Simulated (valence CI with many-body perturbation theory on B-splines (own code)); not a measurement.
# Fl⁸¹⁺: calculated level list

Calculated by relativistic CI+MBPT: five valence electrons over a frozen Dirac-Fock core [Ar] 3d10, a basis of 11 s, 11 p, 10 d, 8 f, 5 g, 2 h functions for each j, with the one-electron correlation potential Σ1 (screened to all orders), the two-electron term Σ2, the three-electron term Σ3, Breit, model QED; selected single and double excitations, second order for the rest, scaled by the run's own slope (own B-spline code, finite nucleus).

The last digits are not significant, and no measured levels were compared; by estimate large intervals hold to a few tenths of a per cent, small ones and those within an open d or f shell to about a per cent. Among the levels kept, up to 2300 cm⁻¹ of a level comes from second order outside the variational space, and about a tenth of that is noise between levels of different J, which matters for small intervals. The start configuration was taken from a lighter ion of the sequence.

Levels 91 to 135 of 172, with energies above the lowest level, (4s^2 4p1/2^2 4p3/2) J=3/2. "Leading %" is the weight of the configuration and term that name the level; weights of strongly mixed levels are sums over their largest components and can fall short. In the jj column 3d3/2^4 stands for four electrons in 3d with j = 3/2.

```csv
No.,Configuration,Term,J,E (eV),Leading %,g,Second component,Leading jj
91,4s²4p³,²P°,3/2,2116.4,50,1.314,28 % 4s²4p³ ²D°,4s^2 4p3/2^3 (99 %)
92,4s4p³4f,²F,5/2,2119.4,34,0.926,13 % 4s4p³4f ⁴F,4s 4p1/2^2 4p3/2 4f5/2 (87 %)
93,4s4p³4f,²D,3/2,2126.8,35,0.773,28 % 4s4p³4f ⁴F,4s 4p1/2^2 4p3/2 4f5/2 (91 %)
94,4s4p³4f,²G,7/2,2132.1,21,0.932,15 % 4s4p³4f ⁴H,4s 4p1/2^2 4p3/2 4f5/2 (72 %)
95,4s4p³4f,⁴G,11/2,2154.4,52,1.262,24 % 4s4p³4f ⁶F,4s 4p1/2^2 4p3/2 4f7/2 (99 %)
96,4s4p³4f,⁴F,7/2,2159.7,28,1.218,16 % 4s4p³4f ²F,4s 4p1/2^2 4p3/2 4f7/2 (96 %)
97,4s4p³4f,⁴F,9/2,2160.0,42,1.230,18 % 4s4p³4f ²G,4s 4p1/2^2 4p3/2 4f7/2 (92 %)
98,4s4p³4f,²F,5/2,2166.7,32,1.067,18 % 4s4p³4f ⁴F,4s 4p1/2^2 4p3/2 4f7/2 (96 %)
99,4s²4p4d4f,⁴I,9/2,2168.3,59,0.804,30 % 4s²4p4d4f ²H,4s^2 4p1/2 4d3/2 4f5/2 (99 %)
100,4s²4p²5p,²P°,1/2,2177.2,48,0.652,37 % 4s²4p²5p ⁴D°,4s^2 4p1/2^2 5p1/2 (100 %)
101,4s4p³4f,²D,3/2,2177.4,45,0.835,22 % 4s4p³4f ⁴F,4s 4p1/2^2 4p3/2 4f7/2 (96 %)
102,4s4p³4f,²F,7/2,2184.0,37,1.096,10 % 4s4p³4f ⁴F,4s 4p1/2^2 4p3/2 4f7/2 (90 %)
103,4s4p³4f,²G,9/2,2184.6,36,1.119,20 % 4s4p³4f ⁴F,4s 4p1/2^2 4p3/2 4f7/2 (95 %)
104,4s²4p4d4f,⁴G,5/2,2185.0,40,0.789,35 % 4s²4p4d4f ²F,4s^2 4p1/2 4d3/2 4f5/2 (98 %)
105,4s²4p4d4f,⁴H,7/2,2189.7,48,0.801,34 % 4s²4p4d4f ²G,4s^2 4p1/2 4d3/2 4f5/2 (98 %)
106,4s4p³4f,²D,5/2,2190.9,33,1.176,14 % 4s4p³4f ²F,4s 4p1/2^2 4p3/2 4f7/2 (94 %)
107,4s²4p4d4f,²D,3/2,2195.1,40,0.827,27 % 4s²4p4d4f ⁴F,4s^2 4p1/2 4d3/2 4f5/2 (98 %)
108,4s²4p4d4f,²P,1/2,2212.5,42,0.954,23 % 4s²4p4d4f ⁴D,4s^2 4p1/2 4d3/2 4f5/2 (99 %)
109,4s²4p4d4f,²G,7/2,2214.8,38,0.841,34 % 4s²4p4d4f ⁴H,4s^2 4p1/2 4d3/2 4f5/2 (94 %)
110,4s²4p4d4f,²F,5/2,2227.4,40,0.842,18 % 4s²4p4d4f ⁴G,4s^2 4p1/2 4d3/2 4f5/2 (94 %)
111,4s²4p4d4f,²D,3/2,2228.0,42,0.820,24 % 4s²4p4d4f ⁴F,4s^2 4p1/2 4d3/2 4f5/2 (95 %)
112,4s²4p4d4f,²H,9/2,2245.7,26,1.013,24 % 4s²4p4d4f ⁴H,4s^2 4p1/2 4d3/2 4f7/2 (98 %)
113,4s²4p4d4f,⁴G,7/2,2247.3,25,1.063,20 % 4s²4p4d4f ⁴F,4s^2 4p1/2 4d3/2 4f7/2 (98 %)
114,4s²4p4d4f,⁴D,5/2,2252.0,25,1.163,24 % 4s²4p4d4f ⁴F,4s^2 4p1/2 4d3/2 4f7/2 (97 %)
115,4s²4p4d4f,⁴I,11/2,2254.0,32,0.994,31 % 4s²4p4d4f ²I,4s^2 4p1/2 4d3/2 4f7/2 (98 %)
116,4s²4p4d4f,⁴P,3/2,2256.6,30,1.431,20 % 4s²4p4d4f ⁴D,4s^2 4p1/2 4d3/2 4f7/2 (98 %)
117,4s4p²4d²,⁴F,9/2,2275.9,34,1.264,12 % 4s4p²4d² ⁶D,4s 4p1/2^2 4d5/2^2 (95 %)
118,4s²4p4d4f,²F,7/2,2282.4,33,1.108,13 % 4s²4p4d4f ⁴G,4s^2 4p1/2 4d3/2 4f7/2 (94 %)
119,4s4p²4d²,²D,5/2,2285.3,22,1.330,12 % 4s4p²4d² ⁴P,4s 4p1/2^2 4d5/2^2 (92 %)
120,4s²4p4d4f,²G,9/2,2285.7,32,1.068,17 % 4s²4p4d4f ⁴H,4s^2 4p1/2 4d3/2 4f7/2 (92 %)
121,4s²4p4d4f,²D,5/2,2291.2,31,1.213,17 % 4s²4p4d4f ⁴D,4s^2 4p1/2 4d3/2 4f7/2 (89 %)
122,4s4p²4d²,²F,7/2,2297.4,26,1.087,10 % 4s4p²4d² ²G,4s 4p1/2^2 4d5/2^2 (95 %)
123,4s4p²4d²,²D,3/2,2297.7,27,1.046,15 % 4s4p²4d² ⁴F,4s 4p1/2^2 4d5/2^2 (97 %)
124,4s4p²4d²,⁴P,1/2,2306.3,40,1.952,20 % 4s4p²4d² ²S,4s 4p1/2^2 4d5/2^2 (97 %)
125,4s4p⁴,⁴P,3/2,2316.1,80,1.561,14 % 4s4p⁴ ²D,4s 4p1/2 4p3/2^3 (96 %)
126,4s4p⁴,²D,5/2,2333.8,66,1.308,31 % 4s4p⁴ ⁴P,4s 4p1/2 4p3/2^3 (97 %)
127,4s4p⁴,²P,1/2,2352.9,62,1.347,32 % 4s4p⁴ ⁴P,4s 4p1/2 4p3/2^3 (94 %)
128,4s4p⁴,²D,3/2,2353.9,45,1.072,42 % 4s4p⁴ ²P,4s 4p1/2 4p3/2^3 (93 %)
129,4s²4p4d4f,⁴H,9/2,2383.1,32,0.968,22 % 4s²4p4d4f ²H,4s^2 4p1/2 4d5/2 4f5/2 (99 %)
130,4s²4p4d4f,⁴G,7/2,2383.8,28,0.977,20 % 4s²4p4d4f ²G,4s^2 4p1/2 4d5/2 4f5/2 (99 %)
131,4s²4p4d4f,⁴F,5/2,2385.8,32,0.939,14 % 4s²4p4d4f ⁴G,4s^2 4p1/2 4d5/2 4f5/2 (98 %)
132,4s4p²4d4f,⁴H°,7/2,2389.1,44,0.684,24 % 4s4p²4d4f ⁶I°,4s 4p1/2^2 4d3/2 4f5/2 (100 %)
133,4s²4p4d4f,⁴D,3/2,2390.3,32,0.898,31 % 4s²4p4d4f ⁴F,4s^2 4p1/2 4d5/2 4f5/2 (98 %)
134,4s²4p4d4f,⁴D,1/2,2394.7,74,0.208,20 % 4s²4p4d4f ²P,4s^2 4p1/2 4d5/2 4f5/2 (99 %)
135,4s²4p4d4f,²I,11/2,2394.8,39,0.996,21 % 4s²4p4d4f ⁴I,4s^2 4p1/2 4d5/2 4f5/2 (96 %)
```

Timing: the calculation behind this took 4.3 min (wall time) on one thread of Arm Neoverse V1. The host was shared, so the time is rough.
